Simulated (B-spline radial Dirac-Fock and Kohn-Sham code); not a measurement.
**Ts 7p1/2: cross section and angular parameters**

System: neutral tennessine, [Rn] 5f14 6d10 7s2 7p5 (predicted ground configuration); threshold 15.50 eV (orbital energy of the model). These are calculated numbers from a radial B-spline solver; the model is Dirac-Hartree-Slater photoionisation with a Latter tail; cross sections with all multipoles, angular parameters from the dipole term and its interference with E2.

The run's input, task.json:

```json
{"items": [{
  "Z": 117,
  "q": 0,
  "cfg": [[1, 0, 2], [2, 0, 2], [2, 1, 6], [3, 0, 2], [3, 1, 6], [3, 2, 10], [4, 0, 2], [4, 1, 6], [4, 2, 10], [4, 3, 14], [5, 0, 2], [5, 1, 6], [5, 2, 10], [5, 3, 14], [6, 0, 2], [6, 1, 6], [6, 2, 10], [7, 0, 2], [7, 1, 5]],
  "A": 294,
  "rrms": 6.1289,
  "do": "xps",
  "hv": [63.0, 76.9, 104.0, 114.0, 150, 300, 342.0, 400, 532.0, 1000, 1460.0, 1740.0, 1840.0, 2000, 2780.0, 2910.0, 4460.0, 4610.0, 5120.0, 5270.0, 5570.0, 5600.0, 5830.0, 6000, 7170.0, 8047.8, 12200.0, 12600.0, 15000]
}]}
```

Run with: `python xray2_run.py task.json out`

For linearly polarised light dσ/dΩ = σ/(4π) [1 + β P₂(cos θ) + (δ + γ cos²θ) sin θ cos φ], with θ from the polarisation vector and φ the angle between the beam and the projection of the electron momentum on the plane normal to the polarisation.

```
hν (eV)  σ (kb)      β      γ       δ
     63     942  1.845  0.086   0.000
   76.9     587  1.831  0.127   0.001
    104     283  1.786  0.190   0.002
    114     227  1.765  0.208   0.002
    150     116  1.683  0.253   0.005
    300    19.4  1.332  0.264   0.020
    342    13.7  1.237  0.243   0.024
    400    8.92  1.106  0.209   0.030
    532    4.06  0.828  0.133   0.039
   1000   0.734  0.131  0.210   0.027
   1460   0.307  0.013  0.736  -0.026
   1740   0.221  0.134  1.051  -0.056
   1840   0.201  0.195  1.143  -0.065
   2000   0.177  0.300  1.266  -0.076
   2780   0.115  0.793  1.489  -0.102
   2910   0.109  0.861  1.483  -0.103
   4460  0.0680  1.354  1.108  -0.092
   4610  0.0655  1.381  1.064  -0.090
   5120       ?      ?      ?       ?
   5270  0.0564  1.478  0.879  -0.082
   5570  0.0530  1.511  0.801  -0.079
   5600  0.0526  1.514  0.794  -0.078
   5830  0.0503  1.537  0.738  -0.076
   6000  0.0486  1.551  0.699  -0.074
   7170  0.0393  1.625  0.471  -0.064
 8047.8  0.0340  1.658  0.343  -0.058
  12200  0.0191  1.713  0.072  -0.042
  12600  0.0182  1.714  0.066  -0.041
  15000  0.0139  1.713  0.071  -0.036
```

Question: Give the values at 5120 eV.

Answer: σ = 0.0583 kb, β = 1.459, γ = 0.919, δ = -0.084.
